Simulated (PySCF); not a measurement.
Mo(C5H4Me)2(CN)2, C14H14MoN2 (singlet state).
Structure used (PBE0-D3(BJ)/def2-SVP), in Å, numbered top down from 1:
```
atom  x, y, z in Å
Mo1    0.0178    0.3160   -0.1254
C2     0.4965    0.3316    2.1168
C3     1.8608    0.3661    2.7165
C4    -0.3503    1.4630    1.8512
C5    -1.5995    0.9840    1.4083
C6    -1.5595   -0.4437    1.4138
C7    -0.2849   -0.8477    1.8538
H8     2.4470   -0.5047    2.3937
H9     1.7821    0.3541    3.8156
H10    2.3984    1.2722    2.4074
H11   -0.0593    2.5059    1.9579
H12   -2.4436    1.5983    1.0974
H13   -2.3677   -1.1095    1.1151
H14    0.0647   -1.8717    1.9658
C15   -0.6962   -0.9242   -1.8868
C16   -0.8437   -2.4081   -1.8877
C17   -1.6823    0.0643   -1.5662
C18   -1.1462    1.3700   -1.8161
C19    0.1624    1.1964   -2.3168
C20    0.4519   -0.1896   -2.3403
H21    0.0947   -2.8821   -1.5659
H22   -1.0907   -2.7739   -2.8974
H23   -1.6450   -2.7294   -1.2076
H24   -2.6946   -0.1472   -1.2253
H25   -1.6509    2.3233   -1.6718
H26    0.8543    1.9932   -2.5794
H27    1.3979   -0.6284   -2.6497
C28    1.5567    1.7213   -0.1174
N29    2.3919    2.5336   -0.0765
C30    1.5774   -1.0579   -0.1074
N31    2.3984   -1.8862   -0.0821
```

Computed, not measured: TDDFT PBE0/def2-SVPD, vertical, gas phase, core orbitals frozen in the response, def2 core potentials past Kr in PySCF. Spin–orbit coupling is left out.

Kohn–Sham orbitals with the atoms that hold most of them (Löwdin shares over 4%, at most four atoms; ? is withheld):

| orbital | ε (eV) | atoms |
| --- | --- | --- |
| LUMO+2 | -0.80 | Mo1 26%, C19 13%, C4 11%, C28 8% |
| LUMO+1 | -1.02 | Mo1 37%, C5 12%, C6 11%, C18 8% |
| LUMO | -1.52 | ? |
| HOMO | -5.93 | ? |
| HOMO-1 | -7.79 | N29 16%, N31 15%, C28 11%, C30 10% |
| HOMO-2 | -7.92 | N29 16%, N31 12%, C28 12%, C15 9% |
| HOMO-3 | -8.05 | N31 21%, N29 20%, C30 15%, C28 14% |

Question: Give the leading atoms of the LUMO.

Answer: Mo1 (bonded to 12 C) 43%; C17 (bonded to 2 C, Mo and H) 10%; C5 (bonded to 2 C, Mo and H) 8%; C6 (bonded to 2 C, Mo and H) 8%. By element: molybdenum 43%, carbon 25% or more.

Question: Which atoms hold the HOMO, and with what shares?

Answer: Mo1 (bonded to 12 C) 54%; N31 (bonded to C) 8%; N29 (bonded to C) 8%; C30 (bonded to Mo and N) 5%. By element: molybdenum 54%, nitrogen 17%, carbon 5% or more.

Question: The HOMO–LUMO gap is 4.41 eV. Where does the response calculation put the lowest singlet, and from which orbitals?

Answer: S1 is at 2.71 eV (f = 0.0005), 1.70 eV below the gap, made of HOMO→LUMO (98%). 

Question: One configuration dominates each of S1, S2 and S8. Which, and how do the shares of the two leading atoms of either orbital change from the occupied to the empty one?

Answer: 
- S1 (2.71 eV, f 0.0005), HOMO→LUMO (98%): Mo1 54% → 43%, N31 8% → at most 8%, C17 at most 6% → 10%; the Löwdin share of molybdenum is 54% in HOMO and 43% in LUMO
- S2 (3.13 eV, f 0.0009), HOMO→LUMO+1 (93%): Mo1 54% → 37%, N31 8% → at most 8%, C5 at most 6% → 12%; the Löwdin share of molybdenum is 54% in HOMO and 37% in LUMO+1
- S8 (5.11 eV, f 0.0014), HOMO-2→LUMO (92%): N29 16% → at most 8%, N31 12% → at most 8%, Mo1 at most 10% → 43%, C17 at most 10% → 10%; the Löwdin share of molybdenum is at most 10% in HOMO-2 and 43% in LUMO

Cost: the TDDFT PBE0/def2-SVPD run behind this (31 atoms in its input) needed 4.2 min of wall time on 2 threads of AMD EPYC 7R43, with a peak memory of 4.1 GiB. The host was shared with other jobs, which can slow a run.
